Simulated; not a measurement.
Species: H$_{4}$OSSi, SMILES `O[SiH2]S` (charge 0, multiplicity 1).

### Question
Give a relaxed geometry from CAM-B3LYP-D3(BJ)/def2-TZVPD run with an electronic-structure code.

### Answer
This is not unique; one that fits is the end point of this relaxation (other conformers can exist; outside a Z-matrix the atoms follow the SMILES, hydrogens last).
Cartesian coordinates (Å) in one orientation:
```xyz
7

O     -1.265     0.796    -0.079
Si    -0.239    -0.483    -0.078
S      1.741     0.025     0.533
H     -1.331     1.345     0.705
H     -0.266    -0.983    -1.460
H     -0.636    -1.520     0.894
H      1.996     0.820    -0.516
```
